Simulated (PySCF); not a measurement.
## NMR parameters of Sn(SH)Me3

Sn(SH)Me3, C3H10SSn, point group C1.

Bonds: Sn1-S2 2.442 Å, Sn1-C4 2.151 Å, Sn1-C8 2.145 Å, Sn1-C12 2.151 Å. S2 carries H3; C4 carries H5, H6, H7; C8 carries H9, H10, H11; C12 carries H13, H14, H15.

GIAO calculations in PySCF 2.14.0 with density-fitted response routines on the PBE0-D3(BJ)/def2-SVP structure: isolated species, scalar relativity only through the core potential, equivalent atoms averaged; basis pcSseg-1 (def2-TZVP on Sn).

**Question.** Give the isotropic shieldings (ppm) with PBE0, wB97X-D.

**Answer.** 
```tsv
atoms	environment	PBE0	wB97X-D
S2	sulfur bonded to Sn, H	760	763
C4/C8/C12	carbon bonded to Sn, 3 H	186.5	187.6
H5/H6/H7/H9/H10/H11/H13/H14/H15	hydrogen on a carbon bonded to Sn	30.99	31.14
H3	hydrogen on a sulfur bonded to Sn	31.73	31.93
HOMO–LUMO gap (eV)	–	7.05	10.64
```

**Question.** And the chemical shifts, against references computed in the same way?

**Answer.** 
```csv
atoms,"nucleus, reference",PBE0,wB97X-D
S2,"³³S, CS2",-264,-270
C4/C8/C12,"¹³C, TMS",-2.1,-3.0
H5/H6/H7/H9/H10/H11/H13/H14/H15,"¹H, TMS",0.28,0.24
H3,"¹H, TMS",-0.46,-0.55
```

**Question.** Which part of the shielding of S2 depends on the functional?

**Answer.** Diamagnetic: PBE0 1058, wB97X-D 1058 ppm; paramagnetic: PBE0 -299, wB97X-D -295 ppm. The diamagnetic part, set mainly by inner electrons, hardly moves; the paramagnetic part goes with low-lying magnetically allowed excitations and carries the spread.

Sn is described by an effective core potential, so it has no shielding of its own here; spin–orbit effects on the atoms bonded to it, which can be large, are absent, and the values of these neighbours are rough.

Wall-clock times with 15 atoms in the input: wB97X-D/pcSseg-1 Sn:def2-TZVP NMR shielding, 77 s; PBE0/pcSseg-1 Sn:def2-TZVP NMR shielding, 88 s. They ran on one thread of Intel Xeon at 2.5 GHz. This isn't a like-for-like benchmark. The hosts were shared with other jobs, which can slow a run.
